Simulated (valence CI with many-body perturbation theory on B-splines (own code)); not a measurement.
**Mc LXVII in brief**

Computed by valence CI with perturbative core correlation (CI+MBPT): three valence electrons over a frozen Dirac-Fock core [Kr] 4d10, radial functions for each j: 8 s, 8 p, 9 d, 9 f, 6 g, 3 h, 2 i, with the one-electron correlation potential Σ1 (screened to all orders), the two-electron term Σ2, the three-electron term Σ3, Breit, model QED; selected single and double excitations, second order for the rest, scaled by the run's own slope (own B-spline code, finite nucleus).

No measured spectrum was set against this ion. As an estimate, large intervals hold to a few tenths of a per cent, small ones and those within an open d or f shell to about a per cent. Core correlation moves these levels by up to 13000 cm⁻¹, and in measured spectra 5 to 20 % of such shifts remained as error; rates that hang on mixing are uncertain with them. Only levels of the ground parity were solved; by the run's estimate the other parity begins above the list, which can be wrong where configurations are misplaced. The start configuration was taken from a lighter ion of the sequence.

Levels are named by their leading jj configuration (3d3/2^4 stands for four electrons in 3d with j = 3/2), which in mixed levels can hold well under half, so a name can repeat and another be missing.

Rates and lifetimes use the calculated energies. Strong lines usually hold to 10 to 20 %, long lifetimes can be off by a factor of two.

**Question.** What is the ground level?

**Answer.** (4f5/2^3) J=9/2, composition 53 % 4f³ ⁴I° + 37 % 4f³ ²H° + 8 % 4f³ ²G°, g = 0.823.

**Question.** Name the longest-lived excited levels whose lifetime is computed, and their main decay.

**Answer.** (4f5/2^3) J=5/2 at 17.81 eV lives 26.8 ms, mostly by M1 to (4f5/2^3) J=3/2; (4f5/2^2 4f7/2) J=15/2 at 63.23 eV lives 3.12 ms, mostly by M1 to (4f5/2^2 4f7/2) J=13/2. The lifetime of (4f5/2^3) J=3/2 is too uncertain to give, and may be longer.

**Question.** How well does LS coupling describe the low levels?

**Answer.** Among the lowest 20 levels the leading LS term, summed over configurations, holds 51 % on average. For single configurations the figures are 51 % in LS and 99 % in jj coupling. Terms mix most in the J = 3/2 level at 59.27 eV, where the leading one holds 33 %.

**Question.** What is the ionisation energy?

**Answer.** 4529.8 eV.

The run behind this took 78 s of wall time on one thread of Intel Xeon at 2.3 GHz. The host was shared with other jobs, which can slow a run.
